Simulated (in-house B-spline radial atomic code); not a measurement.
Radial electron density of neutral copernicium, [Rn] 5f14 6d10 7s2. Level of theory: scalar-relativistic (X2C) Hartree-Fock, spin-polarised, averaged over the determinants with the given up and down occupations, Fermi nucleus of rms radius 6.07159 fm; calculated with a radial B-spline atomic code at the basis-set limit.

One-electron X2C: radii and densities carry no picture-change correction, so inner-shell <1/r> comes out high (for 1s by about 2 % at Z = 33, 5 % at 54, 10 % at 75, 30 % at 118) and <r> low.

Columns: r (bohr), 4πr²n(r) (electrons per bohr), bar.

```
0.000179    25.66 #####
0.000225    32.77 ######
0.000283    41.17 ########
0.000356    51.05 ##########
0.000448     62.6 ############
0.000564    75.99 ##############
0.000709    91.15 #################
0.000893    108.2 ####################
 0.00112    126.5 ########################
 0.00141    145.9 ###########################
 0.00178    165.4 ###############################
 0.00224      183 ##################################
 0.00282    196.9 #####################################
 0.00355    204.7 ######################################
 0.00446    204.4 ######################################
 0.00562    195.2 #####################################
 0.00707    178.8 #################################
  0.0089    160.3 ##############################
  0.0112    148.5 ############################
  0.0141    152.8 #############################
  0.0177    176.5 #################################
  0.0223    211.4 ########################################
  0.0281    235.2 ############################################
  0.0354    227.9 ###########################################
  0.0445    197.6 #####################################
   0.056    182.3 ##################################
  0.0705    207.2 #######################################
  0.0887      234 ############################################
   0.112    207.5 #######################################
    0.14    162.8 ##############################
   0.177      167 ###############################
   0.223      181 ##################################
    0.28    134.3 #########################
   0.352    80.63 ###############
   0.444    74.54 ##############
   0.558     72.3 ##############
   0.702    50.93 ##########
   0.884    32.16 ######
    1.11    21.98 ####
     1.4    14.51 ###
    1.76    8.704 ##
    2.22    4.607 #
    2.79    2.091 
    3.51   0.7461 
    4.42   0.1926 
    5.56  0.03308 
       7 0.003309 
    8.81 0.0001678
```

On this grid the curve has 4 maxima, near 0.00355, 0.0281, 0.0887, 0.223 bohr.

The 7s up radial function P(r) = rR(r), positive near the nucleus:

```
r (bohr)          P
0.000179    0.03657
0.000283    0.04622
0.000448    0.05675
0.000709    0.06792
 0.00112    0.07878
 0.00178    0.08739
 0.00282    0.08944
 0.00446    0.07845
 0.00707    0.04603
  0.0112   -0.01158
  0.0177   -0.07764
  0.0281   -0.09687
  0.0445  -0.002082
  0.0705     0.1302
   0.112    0.02416
   0.177    -0.1837
    0.28    0.09866
   0.444     0.1678
   0.702    -0.3501
    1.11  -0.007217
    1.76      0.661
    2.79     0.6104
    4.42     0.2359
       7    0.03493
```

Run time: a run of the calculation behind this needed 0.68 s on one thread (processor not recorded).
